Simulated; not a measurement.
Consider the cleavage of the B–Si bond: `B[SiH]1CC1=C` + `COC(O)S` → `BSC(O)OC` + `C=C1C[SiH2]1`.

Isolated molecules relaxed with PBE0-D4/def2-TZVP; ΔE leaves out vibrations. CBS: MP2 limit from def2 TZ/QZ plus the TZ coupled-cluster correction, frozen cores. Functionals use def2-TZVPP. B3LYP here is the variant with VWN-RPA as its local correlation; programs differ in this. Each species was taken in one conformer, which may not be the lowest.

`B[SiH]1CC1=C`:

Z-matrix (Å, degrees):
```
Si
C 1 1.910
C 1 1.858 2 45.9
B 1 1.960 2 117.0 3 97.2
H 1 1.482 2 114.7 3 -102.3
H 2 1.087 1 118.2 3 -110.4
H 2 1.088 1 115.7 3 109.4
C 3 1.318 1 150.4 2 178.6
H 4 1.194 1 124.2 2 166.8
H 4 1.195 1 117.0 2 -15.3
H 8 1.089 3 121.3 1 -179.0
H 8 1.084 3 121.7 1 1.5
```

`COC(O)S`:

```xyz
11

C    -1.254   -0.361    0.991
O    -0.727    0.456   -0.037
C     0.423   -0.046   -0.595
O     1.428   -0.031    0.376
S     0.856    0.917   -2.072
H    -1.430   -1.381    0.626
H    -2.204    0.082    1.283
H    -0.584   -0.399    1.853
H     0.260   -1.072   -0.968
H     2.262   -0.242   -0.054
H     0.970    2.077   -1.404
```

`BSC(O)OC`:

Cartesian coordinates in Å:
```
B 1.341 -1.570 -1.147
S 0.750 0.059 -1.403
C 0.483 0.705 0.337
O 1.341 1.732 0.613
O -0.813 1.150 0.485
C -1.787 0.131 0.523
H 1.449 -2.008 -0.040
H 1.618 -2.206 -2.115
H 0.722 -0.130 1.005
H 1.049 2.512 0.126
H -2.739 0.615 0.734
H -1.565 -0.593 1.316
H -1.850 -0.397 -0.434
```

`C=C1C[SiH2]1`:

Z-matrix (Å, degrees):
```
C
C 1 1.508
Si 1 1.868 2 64.1
H 1 1.089 2 116.7 3 -111.4
H 1 1.089 2 116.7 3 111.4
C 2 1.320 1 136.8 3 179.9
H 3 1.479 1 119.4 2 -105.7
H 3 1.480 1 119.4 2 105.7
H 6 1.088 2 121.7 1 0.1
H 6 1.085 2 121.5 1 180.0
```

```csv
level,ΔE (kJ/mol),difference from CCSD(T)/CBS
PBE-D4,-109.8,4.0
r2SCAN-D4,-113.5,0.3
PBE0-D4,-112.3,1.5
B3LYP-D4,-113.5,0.3
ωB97X-V,-114.3,-0.5
ωB97M-V,-116.9,-3.1
B2PLYP,-114.8,-1.0
PBE,-108.5,5.3
r2SCAN,-113.2,0.6
PBE0,-111.3,2.5
B3LYP,-111.5,2.3
HF/def2-TZVPP,-114.1,-0.3
MP2/def2-TZVPP,-119.8,-6.0
SCS-MP2/def2-TZVPP,-117.2,-3.4
CCSD/def2-TZVPP,-112.3,1.5
CCSD(T)/def2-TZVPP,-113.5,0.3
HF/def2-QZVPP,-113.9,-0.1
MP2/def2-QZVPP,-119.9,-6.1
SCS-MP2/def2-QZVPP,-117.4,-3.6
HF/CBS(def2),-113.9,-0.1
MP2/CBS(def2),-120.1,-6.3
CCSD/CBS(def2),-112.6,1.2
CCSD(T)/CBS,-113.8,0
```

Largest T1 diagnostic among the species: 0.016.

CCSD(T)/CBS has its own doubt, a few kJ/mol and more with outer-core shells, so smaller differences from it don't rank the levels.

Wall-clock times of runs on species here (10 to 13 atoms): PBE0-D4/def2-TZVPP single point (4 runs), 1.5 to 4 s each on 2 to 4 threads, plus one NVIDIA H100 GPU for one of the runs; B3LYP-D4/def2-TZVPP single point (4 runs), 2.2 to 7 s each on 2 to 4 threads, plus one NVIDIA H100 GPU for one of the runs; wB97X-V/def2-TZVPP single point (4 runs), 3.5 to 13 s each on 2 to 4 threads, plus one NVIDIA H100 GPU for one of the runs; B97M-V/def2-TZVPP single point, 11 s on 2 threads; PBE0-D4/def2-TZVP relaxation (4 runs), 16 to 30 s each on 2 to 4 threads, plus one NVIDIA H100 GPU for one of the runs; PBE0-D4/def2-TZVP vibrational analysis, 2.2 min on 2 threads. They ran on various AMD EPYC, Arm Neoverse and Intel Xeon processors. The hosts and some GPUs were shared, and the program was a development build.
